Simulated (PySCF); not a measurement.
PySCF input (M06-2X/def2-TZVPD):

```python
from pyscf import gto, scf, dft

mol = gto.M(
    atom='''
    Ca   -0.00000000   -0.00000000   -0.52111138
    O     0.00000000    0.00000000    1.30277845
    ''',
    basis='def2-tzvpd',
    charge=1,
    spin=1,
    symmetry='C2v',
    verbose=4,
)

mf = dft.UKS(mol, xc='m062x').density_fit(auxbasis='def2-universal-jkfit')
mf.grids.level = 4
mf.conv_tol = 1e-9
mf.max_cycle = 100
mf.max_memory = 1500
mf.kernel()
if not mf.converged:
    mf = mf.newton()
    mf.kernel(mf.make_rdm1())
mf.analyze()
```

Output:

```
PySCF version 2.14.0

[INPUT] verbose = 4
[INPUT] num. atoms = 2
[INPUT] num. electrons = 27
[INPUT] charge = 1
[INPUT] spin (= nelec alpha-beta = 2S) = 1
[INPUT] symmetry C2v subgroup None
[INPUT] Mole.unit = angstrom
[INPUT] Symbol           X                Y                Z      unit          X                Y                Z       unit  Magmom
[INPUT]  1 Ca     0.000000000000   0.000000000000  -0.521111380000 AA    0.000000000000   0.000000000000  -0.984757788594 Bohr   0.0
[INPUT]  2 O      0.000000000000   0.000000000000   1.302778450000 AA    0.000000000000   0.000000000000   2.461894471485 Bohr   0.0

nuclear repulsion = 46.4218574798457
point group symmetry = Coov, use subgroup C2v
symmetry origin: [ 0.00000000e+00  0.00000000e+00 -1.26882631e-16]
symmetry axis x: [1. 0. 0.]
symmetry axis y: [0. 1. 0.]
symmetry axis z: [0. 0. 1.]
num. orbitals of irrep A1 = 35
num. orbitals of irrep A2 = 7
num. orbitals of irrep B1 = 17
num. orbitals of irrep B2 = 17
number of shells = 28
number of NR pGTOs = 128
number of NR cGTOs = 76
basis = def2-tzvpd
ecp = {}

******** <class 'pyscf.df.df_jk.DFSymAdaptedUKS'> ********
method = DFSymAdaptedUKS
initial guess = minao
damping factor = 0
level_shift factor = 0
DIIS = <class 'pyscf.scf.diis.CDIIS'>
diis_start_cycle = 1
diis_space = 8
diis_damp = 0
SCF conv_tol = 1e-09
SCF conv_tol_grad = None
SCF max_cycles = 100
direct_scf = False
number electrons alpha = 14  beta = 13
XC library pyscf.dft.libxc version 7.1.2
    S. Lehtola, C. Steigemann, M. J. T. Oliveira, and M. A. L. Marques,  SoftwareX 7, 1–5 (2018)
XC functionals = m062x
    Y. Zhao and D. G. Truhlar,  Theor. Chem. Acc. 120, 215 (2008)
    Y. Zhao and D. G. Truhlar,  Theor. Chem. Acc. 120, 215 (2008)
radial grids:
    Treutler-Ahlrichs [JCP 102, 346 (1995); DOI:10.1063/1.469408] (M4) radial grids

becke partition: Becke, JCP 88, 2547 (1988); DOI:10.1063/1.454033
pruning grids: <function nwchem_prune>
grids dens level: 4
symmetrized grids: C2v
atomic radii adjust function: <function treutler_atomic_radii_adjust>
small_rho_cutoff = 0
Freeze 0 electrons in irreps []
    27 free electrons in irreps A1 A2 B1 B2
Set gradient conv threshold to 3.16228e-05
[...]
beta  HOMO (B2) = -0.55271596973966  LUMO (A1) = -0.275736505949892
  HOMO = -0.55271596974  LUMO = -0.27573650595  gap/eV = 7.53700
Extra cycle  E= -752.514869713649  delta_E= -9.66e-12  |g|= 2.55e-06  |ddm|= 3.12e-06
converged SCF energy = -752.514869713649  <S^2> = 0.7557537  2S+1 = 2.0057454
**** SCF Summaries ****
Total Energy =                        -752.514869713649318
Nuclear Repulsion Energy =              46.421857479845706
One-electron Energy =                -1117.944614793935671
Two-electron Energy =                  319.007887600440654
Two-electron Coulomb Energy =          363.553322714933188
DFT Exchange-Correlation Energy =      -44.545435114492520
HOMO-LUMO gap [eV] =                     7.536995108795998
Wave-function symmetry = A1
alpha occupancy for each irrep:     A1   A2   B1   B2
                                     8    0    3    3
beta  occupancy for each irrep:     A1   A2   B1   B2
                                     7    0    3    3
**** MO energy ****
alpha MO #1 (A1 #1), energy= -146.973002946067 occ= 1
alpha MO #2 (A1 #2), energy= -19.8238790258004 occ= 1
alpha MO #3 (A1 #3), energy= -16.0741234895348 occ= 1
alpha MO #4 (A1 #4), energy= -13.1815264934783 occ= 1
alpha MO #5 (B1 #1), energy= -13.1814929673542 occ= 1
alpha MO #6 (B2 #1), energy= -13.1814929673542 occ= 1
alpha MO #7 (A1 #5), energy= -2.17351288788323 occ= 1
alpha MO #8 (A1 #6), energy= -1.44793778187462 occ= 1
alpha MO #9 (B1 #2), energy= -1.40575281104302 occ= 1
alpha MO #10 (B2 #2), energy= -1.40575281104302 occ= 1
alpha MO #11 (A1 #7), energy= -1.18750382870027 occ= 1
alpha MO #12 (A1 #8), energy= -0.646841113585822 occ= 1
alpha MO #13 (B1 #3), energy= -0.588685129249546 occ= 1
alpha MO #14 (B2 #3), energy= -0.588685129249546 occ= 1
alpha MO #15 (A1 #9), energy= -0.254467131871863 occ= 0
alpha MO #16 (B1 #4), energy= -0.180268976655535 occ= 0
alpha MO #17 (B2 #4), energy= -0.180268976655539 occ= 0
alpha MO #18 (A1 #10), energy= -0.170326736653304 occ= 0
alpha MO #19 (A1 #11), energy= -0.16459163542308 occ= 0
alpha MO #20 (A2 #1), energy= -0.164588462095613 occ= 0
alpha MO #21 (B1 #5), energy= -0.105623694904906 occ= 0
alpha MO #22 (B2 #5), energy= -0.105623694904907 occ= 0
alpha MO #23 (A1 #12), energy= -0.0769577173337856 occ= 0
alpha MO #24 (A1 #13), energy= -0.0592267505719248 occ= 0
alpha MO #25 (B1 #6), energy= -0.01936387869572 occ= 0
alpha MO #26 (B2 #6), energy= -0.0193638786957155 occ= 0
alpha MO #27 (B1 #7), energy= -0.00805834717773379 occ= 0
alpha MO #28 (B2 #7), energy= -0.00805834717773646 occ= 0
alpha MO #29 (A1 #14), energy= -0.00596512415880871 occ= 0
alpha MO #30 (A1 #15), energy= 0.0343380676786487 occ= 0
alpha MO #31 (A2 #2), energy= 0.0343480574773093 occ= 0
alpha MO #32 (A1 #16), energy= 0.0478632914206121 occ= 0
alpha MO #33 (B1 #8), energy= 0.0752465961647264 occ= 0
alpha MO #34 (B2 #8), energy= 0.0752465961647291 occ= 0
alpha MO #35 (A1 #17), energy= 0.080920922096398 occ= 0
alpha MO #36 (A1 #18), energy= 0.194729265913807 occ= 0
alpha MO #37 (A1 #19), energy= 0.271748690166334 occ= 0
alpha MO #38 (A2 #3), energy= 0.271749509897699 occ= 0
alpha MO #39 (A1 #20), energy= 0.411234765314148 occ= 0
alpha MO #40 (B1 #9), energy= 0.413545697379234 occ= 0
alpha MO #41 (B2 #9), energy= 0.413545697379238 occ= 0
alpha MO #42 (B1 #10), energy= 0.509765413994609 occ= 0
alpha MO #43 (B2 #10), energy= 0.509765413994602 occ= 0
alpha MO #44 (A1 #21), energy= 0.650721870041465 occ= 0
alpha MO #45 (A1 #22), energy= 0.71454407244164 occ= 0
alpha MO #46 (B1 #11), energy= 0.743269120808215 occ= 0
alpha MO #47 (B2 #11), energy= 0.743269120808214 occ= 0
alpha MO #48 (A1 #23), energy= 0.806693943785454 occ= 0
alpha MO #49 (A1 #24), energy= 1.18931821902741 occ= 0
alpha MO #50 (A2 #4), energy= 1.18931972356445 occ= 0
alpha MO #51 (A1 #25), energy= 1.26577231494467 occ= 0
alpha MO #52 (B1 #12), energy= 1.28889015037521 occ= 0
alpha MO #53 (B2 #12), energy= 1.28889015037521 occ= 0
alpha MO #54 (A1 #26), energy= 1.48385779950114 occ= 0
alpha MO #55 (A1 #27), energy= 1.59357873426531 occ= 0
alpha MO #56 (A2 #5), energy= 1.59359576144016 occ= 0
alpha MO #57 (B1 #13), energy= 1.63699211845868 occ= 0
alpha MO #58 (B2 #13), energy= 1.63699211845868 occ= 0
alpha MO #59 (A1 #28), energy= 2.13024366852976 occ= 0
alpha MO #60 (B1 #14), energy= 2.57319037846322 occ= 0
alpha MO #61 (B2 #14), energy= 2.57319037846322 occ= 0
alpha MO #62 (A1 #29), energy= 2.76476215422792 occ= 0
alpha MO #63 (A1 #30), energy= 2.87249654305253 occ= 0
alpha MO #64 (A1 #31), energy= 4.95603974191757 occ= 0
alpha MO #65 (A2 #6), energy= 4.95616256327306 occ= 0
alpha MO #66 (B1 #15), energy= 4.98277153455571 occ= 0
alpha MO #67 (B2 #15), energy= 4.98277153455572 occ= 0
alpha MO #68 (B1 #16), energy= 5.00350823852226 occ= 0
alpha MO #69 (B2 #16), energy= 5.00350823852226 occ= 0
alpha MO #70 (A1 #32), energy= 5.08050905763297 occ= 0
alpha MO #71 (B1 #17), energy= 6.1773436276977 occ= 0
alpha MO #72 (B2 #17), energy= 6.17734362769769 occ= 0
alpha MO #73 (A2 #7), energy= 6.19032106114898 occ= 0
alpha MO #74 (A1 #33), energy= 6.19058165135105 occ= 0
alpha MO #75 (A1 #34), energy= 6.35497062098486 occ= 0
alpha MO #76 (A1 #35), energy= 43.2547609845618 occ= 0
beta  MO #1 (A1 #1), energy= -146.972201691242 occ= 1
beta  MO #2 (A1 #2), energy= -19.8078139002208 occ= 1
beta  MO #3 (A1 #3), energy= -16.0732906548865 occ= 1
beta  MO #4 (B1 #1), energy= -13.1811632734642 occ= 1
beta  MO #5 (B2 #1), energy= -13.1811632734642 occ= 1
beta  MO #6 (A1 #4), energy= -13.1796558864419 occ= 1
beta  MO #7 (A1 #5), energy= -2.16927367354468 occ= 1
beta  MO #8 (A1 #6), energy= -1.42813639880787 occ= 1
beta  MO #9 (B1 #2), energy= -1.40327719564801 occ= 1
beta  MO #10 (B2 #2), energy= -1.40327719564802 occ= 1
beta  MO #11 (A1 #7), energy= -1.1078793418335 occ= 1
beta  MO #12 (B1 #3), energy= -0.552715969739662 occ= 1
beta  MO #13 (B2 #3), energy= -0.55271596973966 occ= 1
beta  MO #14 (A1 #8), energy= -0.275736505949892 occ= 0
beta  MO #15 (A1 #9), energy= -0.246531041427395 occ= 0
beta  MO #16 (B1 #4), energy= -0.176182146968992 occ= 0
beta  MO #17 (B2 #4), energy= -0.176182146968991 occ= 0
beta  MO #18 (A2 #1), energy= -0.162198853024784 occ= 0
beta  MO #19 (A1 #10), energy= -0.162198450259248 occ= 0
beta  MO #20 (A1 #11), energy= -0.152840832597984 occ= 0
beta  MO #21 (B1 #5), energy= -0.101241649209665 occ= 0
beta  MO #22 (B2 #5), energy= -0.101241649209659 occ= 0
beta  MO #23 (A1 #12), energy= -0.0783607318964764 occ= 0
beta  MO #24 (A1 #13), energy= -0.0570739392268904 occ= 0
beta  MO #25 (B1 #6), energy= -0.0171235472764435 occ= 0
beta  MO #26 (B2 #6), energy= -0.0171235472764382 occ= 0
[...]
```

This state (charge 1, doublet) is run at the relaxed geometry of the species with charge 0 and multiplicity 1.
